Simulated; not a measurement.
Coupled-cluster diagnostics for Cu(C2H4)(OH) (C2H5CuO).

Geometry of the singlet (PBE0-D4/def2-SVP):

```tsv
atom	x (Å)	y (Å)	z (Å)
Cu1	-0.7962	0.3014	0.2129
C2	1.1642	-0.1361	0.3805
C3	0.6236	-0.8024	-0.6971
H4	1.7068	0.8066	0.2516
H5	1.2799	-0.6284	1.3522
H6	0.2940	-1.8437	-0.6131
H7	0.7203	-0.4093	-1.7149
O8	-2.4000	0.9346	0.6256
H9	-2.5928	1.7773	0.2023
```

Correlated methods freeze 12 core orbitals.

(1) Estimate the CCSD(T) correlation energy, the shares of MP2 and (T), T1 and the reference's ⟨S²⟩ for: charge 0, singlet, own geometry in def2-TZVPP; and the rough time on 4 threads of Arm Neoverse N1 on a shared host.

Results:

(1) 
| state | basis | correlation (eV) | MP2 share (%) | (T) share (%) | T1 | ⟨S²⟩ (pure) | wall time |
| --- | --- | --- | --- | --- | --- | --- | --- |
| charge 0, singlet, own geometry | def2-TZVPP | -31.090 | 101.4 | 4.7 | 0.028 | 0.00 (0.00) | 9.9 min |
Customary marks for T1 are 0.02 (closed shells), 0.045 (open shells) and about 0.05 (3d metals). T1 exceeds 0.02 in 1 of 1 rows and 0.045 in 0; the higher it lies, the less the single-reference result can be trusted.
